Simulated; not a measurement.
The thorium ion Th86+, configuration [He] 2s2.

Method: non-relativistic Kohn-Sham, LB94 model potential, spin-polarised, spherical densities, point nucleus; relativity is left out, which matters for an element this heavy; computed with a radial shooting solver on a logarithmic mesh with Libxc functionals.

Energy parts (eV):
| part | energy |
|---|---|
| kinetic | 271647.67 |
| electron-nucleus | -547140.74 |
| Hartree | 5793.36 |
(The LB94 potential has no energy functional, so no total or exchange-correlation energy is given.)

Orbitals (lengths in bohr, moments of r in powers of bohr; <r^-3> diverges for s and p1/2; r(max) is where P^2 peaks; r(90%) holds 90 % of the orbital's charge):
orbital  occ.  eigenvalue (eV)   r(max)  r(90%)  <r^-3>  <1/r>
1s          2        -107469.9  0.01115  0.0297       -  89.64
2s          2        -26203.15  0.05901   0.103       -  22.07
2p          0        -26023.89  0.04525  0.0909   28900  22.07
3s          0        -11566.71   0.1484   0.221       -  9.762

The highest occupied level is 2s at -26203 eV. For comparison, the ionisation energy in NIST's Atomic Spectra Database is 30680 eV (theoretical). In exact Kohn-Sham theory the highest level is minus the ionisation energy, but local and semilocal functionals leave it too shallow, through self-interaction and a potential that decays too fast; potentials with the right tail come closer.

Cost: the calculation behind this took 0.06 s (wall time) on one thread (processor not recorded).
